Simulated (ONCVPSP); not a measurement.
## How hard is this Er (Z = 68) ONCV potential?

```
Element                 : Er
Generator               : ONCVPSP 4.0.1
Type                    : optimised norm-conserving Vanderbilt (ONCV)
Functional              : Wu-Cohen
Relativity              : scalar-relativistic
Frozen core             : [Kr]
Valence charge          : 32
Reference configuration : 4d10 4f12 5s2 5p6 6s2
Partial waves           : 5s+6s: rc 2.05 bohr, ncon 5, nbas 8, qcut 6.5 1/bohr, 2 projectors; 5p: rc 1.85 bohr, ncon 4, nbas 7, qcut 8.7 1/bohr, 3 projectors, debl 1.9 Ha; 4d: rc 0.95 bohr, ncon 4, nbas 8, qcut 19 1/bohr, 2 projectors, debl 0.7 Ha; 4f: rc 1.10 bohr, ncon 3, nbas 8, qcut 18.1 1/bohr, 2 projectors, debl 2.5 Ha
Local potential         : polynomial inside 0.70 bohr (lpopt 5, dvloc0 3 Ha)
Core correction         : none
```

In the d channel the program set the typed energies aside and used -6.074, 0.250 Ha.

Question: For each optimised wave give the share of its norm inside rc, the residual kinetic energy above qcut (Ha) and the cutoffs (Ha) for errors of 10, 1, 0.1 and 0.01 mHa per electron.

Answer:

| wave | norm inside rc | residual KE | 10 mHa | 1 mHa | 0.1 mHa | 0.01 mHa |
| --- | --- | --- | --- | --- | --- | --- |
| 5s | 0.953 | 1.4e-05 | 12.4 | 16.0 | 18.8 | 24.5 |
| 6s | 0.052 | 5.2e-06 | 8.4 | 13.6 | 17.3 | 20.2 |
| 5p | 0.776 | 6.8e-08 | 14.3 | 21.0 | 25.7 | 29.6 |
| p projector 2 | 0.067 | 3.1e-08 | 9.3 | 19.6 | 25.4 | 29.8 |
| p projector 3 | 0.131 | 8.2e-08 | 17.0 | 24.4 | 29.0 | 32.5 |
| 4d | 0.936 | 4.9e-08 | 103.0 | 123.1 | 140.0 | 154.5 |
| d projector 2 | 0.046 | 1.3e-08 | 83.9 | 108.2 | 129.5 | 146.2 |
| 4f | 0.789 | 5.8e-05 | 111.6 | 129.3 | 148.0 | not reached |
| f projector 2 | 0.045 | 8.8e-08 | 96.8 | 116.8 | 132.7 | 144.9 |

The occupied waves need 129 Ha and 148 Ha for 1 and 0.1 mHa. Note: ghosts flagged at negative energy: s at -552.1 eV, p at -6.2 eV; no localised positive-energy state flagged. A true bound ghost makes a file unfit for plane-wave use. Tests left out (the all-electron energies of this program are off by 10 to 40 meV for near-neutral 4f atoms).

Time and hardware: the ONCVPSP run behind this needed 10 s on one thread (processor not recorded).
